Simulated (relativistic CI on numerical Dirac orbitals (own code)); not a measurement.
Radial Dirac CI calculation of Sc XIII.

Command:

```sh
python run_levels.py task.json out
```

Input:

```
atom Sc  Z=21  charge=12  electrons=9
nucleus A=45  rms_radius_fm=3.5459
hamiltonian dirac-coulomb  breit=on  qed=on  c_scale=1
orbitals kli  potential=per-configuration
slater_scale 1.2
correlation none
mixing on
grid step=0.0125 r_max=7.9
scf mixing=0.4 start=thomas-fermi max_iterations=150 tolerance=1e-05 node_fill=0.05
configurations
  [He] 2s2 2p5
  [He] 2s 2p6
  [He] 2s2 2p4 3s
  [He] 2p6 3s
  [He] 2s2 2p4 3p
end
```

Output:

```
SCF 1: [He] 2s2 2p5
 iter      energy (Ha)   residual   last orbital (Ha)
    1      -684.045398   1.92e+00    -22.05907
    2      -689.750637   9.66e-01    -24.75178
    3      -691.900893   2.50e-02    -28.02810
    4      -691.902838   9.08e-03    -28.04894
    5      -691.902765   4.19e-04    -27.99916
    6      -691.902767   4.20e-05    -28.00141
    7      -691.902767   2.39e-06    -28.00164
SCF 2: [He] 2s 2p6
 iter      energy (Ha)   residual   last orbital (Ha)
    1      -680.203661   1.90e+00    -22.05907
    2      -686.196624   9.39e-01    -24.66045
    3      -688.390160   2.86e-02    -27.70462
    4      -688.392992   9.72e-03    -27.70699
    5      -688.392943   4.62e-04    -27.65214
    6      -688.392945   1.33e-04    -27.65408
    7      -688.392945   6.62e-06    -27.65481
SCF 3: [He] 2s2 2p4 3s
 iter      energy (Ha)   residual   last orbital (Ha)
    1      -667.747453   2.04e+00    -10.82978
    2      -673.436265   1.03e+00    -11.28942
    3      -675.663955   3.49e-02    -11.77056
    4      -675.668733   1.11e-02    -11.75599
    5      -675.668839   3.41e-04    -11.74304
    6      -675.668835   4.98e-05    -11.74297
    7      -675.668834   2.49e-06    -11.74301
SCF 4: [He] 2p6 3s
 iter      energy (Ha)   residual   last orbital (Ha)
    1      -659.986690   1.97e+00    -10.82978
    2      -666.348775   9.78e-01    -11.25700
    3      -668.730351   3.98e-02    -11.67017
    4      -668.738975   1.22e-02    -11.65467
    5      -668.738728   4.18e-04    -11.64209
    6      -668.738728   5.11e-05    -11.64176
    7      -668.738731   3.97e-06    -11.64179
SCF 5: [He] 2s2 2p4 3p
 iter      energy (Ha)   residual   last orbital (Ha)
    1      -666.922566   2.02e+00     -9.70132
    2      -672.570512   1.02e+00    -10.27656
    3      -674.786253   3.86e-02    -10.87384
    4      -674.793102   1.18e-02    -10.86979
    5      -674.793039   3.84e-04    -10.85842
    6      -674.793034   6.03e-05    -10.85843
    7      -674.793035   1.60e-06    -10.85848
orbital energies (Ha): 1s -176.7986  2s -30.9819  2p1/2 -28.1883  2p3/2 -28.0016
configuration averages (Ha): Dirac-Coulomb, Breit, QED
  2s2 2p5                       -691.902767    0.203499    0.148578
  2s 2p6                        -688.392945    0.206097    0.141850
  2s2 2p4 3s                    -675.668834    0.193315    0.150602
  2p6 3s                        -668.738731    0.199058    0.136724
  2s2 2p4 3p                    -674.793035    0.193583    0.149055
levels: no., configuration, term, J, E (cm-1), weight
   1 2s2 2p5                2P*  3/2              0.0  1.00
   2 2s2 2p5                2P*  1/2          37831.7  1.00
   3 2s 2p6                 2S   1/2         781377.5  1.00
   4 2s2 2p4 3s             4P   5/2        3497901.3  0.98
   5 2s2 2p4 3s             4P   3/2        3517062.1  0.78
   6 2s2 2p4 3s             4P   1/2        3531653.4  0.97
   7 2s2 2p4 3s             2P   3/2        3544601.6  0.76
   8 2s2 2p4 3s             2P   1/2        3566182.2  0.97
   9 2s2 2p4 3s             2D   5/2        3623757.1  0.98
  10 2s2 2p4 3s             2D   3/2        3624794.9  0.96
  11 2s2 2p4 3p             4P*  5/2        3670320.4  0.85
  12 2s2 2p4 3p             4P*  3/2        3673042.0  0.80
  13 2s2 2p4 3p             4P*  1/2        3686262.8  0.86
  14 2s2 2p4 3p             4D*  7/2        3690641.5  0.97
lowest total energy -691.608924 Ha
end: converged
```

Against the reference input this run has: SCF tolerance 1e-05, Slater scale 1.2, start potential thomas-fermi. The reference run ends at -691.608932 Ha with Breit and QED terms.

Run time about 0.09 s of CPU on one thread of Neoverse-V1 (shared host).
